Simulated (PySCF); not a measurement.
Isomers of C4H13NSi2, one GFN2-xTB conformer each. Single-point energies are computed at PBE0/pcSseg-1 (PySCF, gas phase, no added dispersion term), electronic only.

```json
{"SMILES": "CC1(N([SiH3])[SiH3])CC1", "GFN2-xTB relative energy (kcal/mol)": "0.0"}
{"SMILES": "[SiH3][SiH2]N1CCCC1", "GFN2-xTB relative energy (kcal/mol)": "7.9"}
```

Conformers: `[CH3:1][C:2]1([N:3]([SiH3:4])[SiH3:5])[CH2:6][CH2:7]1` with C1–C2–N3–Si4 80°; `[SiH3:1][SiH2:2][N:3]1[CH2:4][CH2:5][CH2:6][CH2:7]1` with Si1–Si2–N3–C4 -177°, Si2–N3–C4–C5 -103°, N3–C4–C5–C6 -23°, C4–C5–C6–C7 -3°, C5–C6–C7–N3 27°.

Q: What does PBE0/pcSseg-1 give for the same structures?

A: 
| SMILES | PBE0/pcSseg-1 E (Eh) | PBE0/pcSseg-1 (kcal/mol) | GFN2-xTB (kcal/mol) | point group |
| --- | --- | --- | --- | --- |
| [SiH3][SiH2]N1CCCC1 | -793.42659 | 0.0 | 7.9 | C1 |
| CC1(N([SiH3])[SiH3])CC1 | -793.42073 | 3.7 | 0.0 | Cs |

GFN2-xTB puts CC1(N([SiH3])[SiH3])CC1 lowest instead. As drawn, the lower has an Si–Si bond, which the higher lacks; the higher has a three-membered ring, which the lower lacks.

Q: Which frontier levels, dipoles and rotational constants go with these structures?

A: 
```json
{"SMILES": "[SiH3][SiH2]N1CCCC1", "HOMO (eV, PBE0/pcSseg-1)": "-6.43", "LUMO (eV)": "-0.15", "dipole (D)": "1.29", "A, B, C (MHz)": "3725, 998.2, 880.4"}
{"SMILES": "CC1(N([SiH3])[SiH3])CC1", "HOMO (eV, PBE0/pcSseg-1)": "-6.90", "LUMO (eV)": "0.45", "dipole (D)": "0.88", "A, B, C (MHz)": "2080, 1542, 1175"}
```

Timing: of two timed runs behind this (PBE0/pcSseg-1 NMR shielding; inputs of 20 atoms), the shorter took 58 s of wall time and the longer 70 s, on one thread (processor not recorded).
